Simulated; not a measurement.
# Nudged elastic band run: BCl₂FH

input.yaml

```yaml
crystal:
  periodic: [false, false, false]
  atoms:
    - { symbol: B, position_ang: [0.0, 0.0, -0.332834] }
    - { symbol: F, position_ang: [0.0, 0.0, 0.978046] }
    - { symbol: Cl, position_ang: [1.520701, 0.0, -1.183625] }
    - { symbol: Cl, position_ang: [-1.520701, 0.0, -1.183625] }
    - { symbol: H, position_ang: [0.0, 0.0, 4.222037] }
magnetization:
  spin_polarized: true
  initial_magnetization: 1
basis:
  gaussian: { orbitals: def2-SVP }
hamiltonian:
  xc: pbe0
neb:
  order_check: false
  images: 1
  f_tol: 0.05
  max_iterations: 60
  climbing: true
  final_atoms:
    - { symbol: B, position_ang: [0.0, 0.0, -0.6448714] }
    - { symbol: F, position_ang: [0.0, 0.0, 2.5743516] }
    - { symbol: Cl, position_ang: [1.527352, 0.0, -1.4622584] }
    - { symbol: Cl, position_ang: [-1.527352, 0.0, -1.4622584] }
    - { symbol: H, position_ang: [0.0, 0.0, 3.4950356] }
  initial_path:
    images:
      - { positions_ang: [[0.0, 0.0, -0.332834], [0.0, 0.0, 0.978046], [1.520701, 0.0, -1.183625], [-1.520701, 0.0, -1.183625], [0.0, 0.0, 4.222037]] }
      - { positions_ang: [[0.0, 0.0, -2.0e-07], [0.0, 0.0, 1.5699998], [1.6108, 0.0, -0.9300002], [-1.6108, 0.0, -0.9300002], [0.0, 0.0, 2.7899998]] }
      - { positions_ang: [[0.0, 0.0, -0.6448714], [0.0, 0.0, 2.5743516], [1.527352, 0.0, -1.4622584], [-1.527352, 0.0, -1.4622584], [0.0, 0.0, 3.4950356]] }
```

Command:

```bash
$ dft run input.yaml --threads 2 --pin off --max-ram 3072MiB --backend cpu --events-out ev --progress --plain --runs-dir out
```

Output, in part (warnings, iteration lines, the closing report on the highest movable image, with atoms numbered from 0):

```
NEB end point (image 0): max|allowed force component| = 2.283e-3 eV/Å (the criterion of neb.relax_end_points is 1.000e-2)
NEB end point (image 2): max|allowed force component| = 5.923e-3 eV/Å (the criterion of neb.relax_end_points is 1.000e-2)
WARN: the results are in doubt because the forces break the atoms' symmetry
NEB iter   1: max|band force component| = 3.142e0 eV/Å  barrier→ = 2.6795 eV  barrier← = 1.1594 eV  Δτ_max = 0.1086 Å  (95 SCF iters)
NEB iter   2: max|band force component| = 3.933e0 eV/Å  barrier→ = 2.0515 eV  barrier← = 0.5314 eV  Δτ_max = 0.0347 Å  (35 SCF iters)
NEB iter   3: max|band force component| = 4.560e0 eV/Å  barrier→ = 1.7492 eV  barrier← = 0.2291 eV  Δτ_max = 0.0810 Å  (33 SCF iters)
NEB iter   4: max|band force component| = 4.131e0 eV/Å  barrier→ = 1.5201 eV  barrier← = 0.0000 eV  Δτ_max = 0.2000 Å  (33 SCF iters)
NEB iter   5: max|band force component| = 3.081e0 eV/Å  barrier→ = 1.5201 eV  barrier← = 0.0000 eV  Δτ_max = 0.1924 Å  (33 SCF iters)
NEB iter   6: max|band force component| = 6.111e-1 eV/Å  barrier→ = 2.5011 eV  barrier← = 0.9810 eV  Δτ_max = 0.0354 Å  (40 SCF iters)
NEB iter   7: max|band force component| = 6.259e0 eV/Å  barrier→ = 2.6014 eV  barrier← = 1.0813 eV  CI = image 1  Δτ_max = 0.2000 Å  (36 SCF iters)
NEB iter   8: max|band force component| = 5.083e0 eV/Å  barrier→ = 1.6687 eV  barrier← = 0.1486 eV  CI = image 1  Δτ_max = 0.2000 Å  (33 SCF iters)
NEB iter   9: max|band force component| = 3.115e0 eV/Å  barrier→ = 1.1978 eV  barrier← = -0.3224 eV  CI = image 1  Δτ_max = 0.2000 Å  (32 SCF iters)
NEB iter  10: max|band force component| = 6.756e0 eV/Å  barrier→ = 1.9175 eV  barrier← = 0.3974 eV  CI = image 1  Δτ_max = 0.1590 Å  (36 SCF iters)
NEB iter  11: max|band force component| = 3.973e0 eV/Å  barrier→ = 3.6123 eV  barrier← = 2.0922 eV  CI = image 1  Δτ_max = 0.1976 Å  (78 SCF iters)
NEB iter  12: max|band force component| = 1.073e1 eV/Å  barrier→ = 2.7625 eV  barrier← = 1.2424 eV  CI = image 1  Δτ_max = 0.0981 Å  (40 SCF iters)
NEB iter  13: max|band force component| = 6.075e0 eV/Å  barrier→ = 2.4382 eV  barrier← = 0.9181 eV  CI = image 1  Δτ_max = 0.2000 Å  (33 SCF iters)
NEB iter  14: max|band force component| = 8.616e0 eV/Å  barrier→ = 3.0334 eV  barrier← = 1.5133 eV  CI = image 1  Δτ_max = 0.1927 Å  (43 SCF iters)
NEB iter  15: max|band force component| = 4.678e0 eV/Å  barrier→ = 3.4037 eV  barrier← = 1.8835 eV  CI = image 1  Δτ_max = 0.1889 Å  (37 SCF iters)
NEB iter  16: max|band force component| = 2.343e0 eV/Å  barrier→ = 2.7006 eV  barrier← = 1.1805 eV  CI = image 1  Δτ_max = 0.0849 Å  (41 SCF iters)
NEB iter  17: max|band force component| = 1.718e0 eV/Å  barrier→ = 2.2586 eV  barrier← = 0.7385 eV  CI = image 1  Δτ_max = 0.1111 Å  (35 SCF iters)
NEB iter  18: max|band force component| = 1.489e0 eV/Å  barrier→ = 2.0964 eV  barrier← = 0.5763 eV  CI = image 1  Δτ_max = 0.0890 Å  (36 SCF iters)
NEB iter  19: max|band force component| = 1.633e0 eV/Å  barrier→ = 2.0379 eV  barrier← = 0.5178 eV  CI = image 1  Δτ_max = 0.0436 Å  (36 SCF iters)
NEB iter  20: max|band force component| = 1.498e0 eV/Å  barrier→ = 2.0270 eV  barrier← = 0.5069 eV  CI = image 1  Δτ_max = 0.0878 Å  (36 SCF iters)
NEB iter  21: max|band force component| = 2.991e-1 eV/Å  barrier→ = 2.0534 eV  barrier← = 0.5333 eV  CI = image 1  Δτ_max = 0.0637 Å  (34 SCF iters)
NEB iter  22: max|band force component| = 8.496e-2 eV/Å  barrier→ = 2.0455 eV  barrier← = 0.5254 eV  CI = image 1  Δτ_max = 0.0227 Å  (37 SCF iters)
NEB iter  23: max|band force component| = 1.907e-1 eV/Å  barrier→ = 2.0469 eV  barrier← = 0.5268 eV  CI = image 1  Δτ_max = 0.0111 Å  (35 SCF iters)
NEB iter  24: max|band force component| = 5.486e-2 eV/Å  barrier→ = 2.0449 eV  barrier← = 0.5247 eV  CI = image 1  Δτ_max = 0.0040 Å  (37 SCF iters)
NEB iter  25: max|band force component| = 1.034e-3 eV/Å  barrier→ = 2.0447 eV  barrier← = 0.5246 eV  CI = image 1  Δτ_max = 0.0000 Å  (62 SCF iters)
Total energy: -28431.79716736 eV, -1044.8492741363 hartree
Atom 0 at     0.000000     0.365687     0.007656 Å, force    -0.000000    -0.000074    -0.001664 eV/Å
Atom 1 at     0.000000     0.463425     1.503090 Å, force     0.000000    -0.000142     0.001110 eV/Å
Atom 2 at     1.537400    -0.215167    -0.609822 Å, force     0.000367     0.000090     0.000192 eV/Å
Atom 3 at    -1.537400    -0.215167    -0.609822 Å, force    -0.000367     0.000090     0.000192 eV/Å
Atom 4 at     0.000000    -0.398778     2.208897 Å, force    -0.000000     0.000036     0.000170 eV/Å
Dipole moment:    -0.000000    -0.125862     0.412909 e Å
```

The forces met the threshold. Neighbouring images differ by up to 2.0 eV, so the band resolves the path poorly. The order of the point at the top wasn't checked. So few images can step over the top or miss a turn of the path.

Final band (atoms are numbered from 1 in the order of the input):

```json
{"image": "0", "path coordinate (Å)": "0.00", "energy (kJ/mol)": "0.0", "B1–F2 (Å)": "1.31", "F2–H5 (Å)": "3.24"}
{"image": "1", "path coordinate (Å)": "2.37", "energy (kJ/mol)": "197.3", "B1–F2 (Å)": "1.50", "F2–H5 (Å)": "1.11"}
{"image": "2", "path coordinate (Å)": "4.67", "energy (kJ/mol)": "146.7", "B1–F2 (Å)": "3.22", "F2–H5 (Å)": "0.92"}
```

The run took 51 s on 2 threads of Arm Neoverse V1, on a shared host, peak memory 0.18 GiB.
